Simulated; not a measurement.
## Energy profile

The step: CH₇BN₂ ([CH3][B]([NH2])[NH2]) → CH₄BN ([CH3][B][NH]) + NH₃ (still joined by a long B–N bond); bonds formed: N2–H4; bonds broken: N3–H4; bonds weakened to dative contacts: B1–N2 (atoms numbered as in the saddle structure below).

```
11
angstrom
B -0.1113 -0.1766 0.1792
N 1.4572 0.0514 0.0833
N -0.0856 -1.1041 1.1751
H 1.2480 -0.7889 0.9632
C -1.1515 0.5730 -0.7230
H 1.9250 -0.2486 -0.7637
H 1.8184 0.9559 0.3619
H -0.8662 -1.5745 1.6051
H -2.1777 0.2806 -0.4935
H -0.9775 0.3724 -1.7858
H -1.0789 1.6593 -0.6019
```

Electronic energies by CCSD(T) at an estimated basis limit (MP2 extrapolated from triple and quadruple zeta, plus CCSD(T) − MP2 in triple zeta), on PBE0-D4/def2-TZVP structures; CH₇BN₂, closed shell; no counterpoise correction. Basis: def2-TZVPP and def2-QZVPP; cores frozen in the correlated methods. Extrapolation: Hartree–Fock as exp(−7.88 √X), correlation as X^−2.97.

**Question.** Give the profile in eV, counted from the start structure. (To be estimated.)

**Answer.** The calculation gives:
```json
{"point": "start structure", "eV": "0.000"}
{"point": "saddle", "eV": "2.564"}
{"point": "end structure", "eV": "2.031"}
{"point": "separated: CH₄BN (linked as [CH3][B][NH]; B1, N3, C5, H8, H9, H10, H11; singlet) + NH₃ (N2, H4, H6, H7; singlet)", "eV": "2.231"}
```

T1 diagnostic: at most 0.014.

For scale, one of the runs: CCSD(T)/def2-TZVPP, 222 basis functions, launched by `dft run in.yaml --threads 4 --pin off --events-out ev --progress --plain --max-ram 9574MiB`. Hardware: 4 CPU threads of an Intel Xeon, shared host. Wall time 74 s; peak host memory 3.7 GiB.
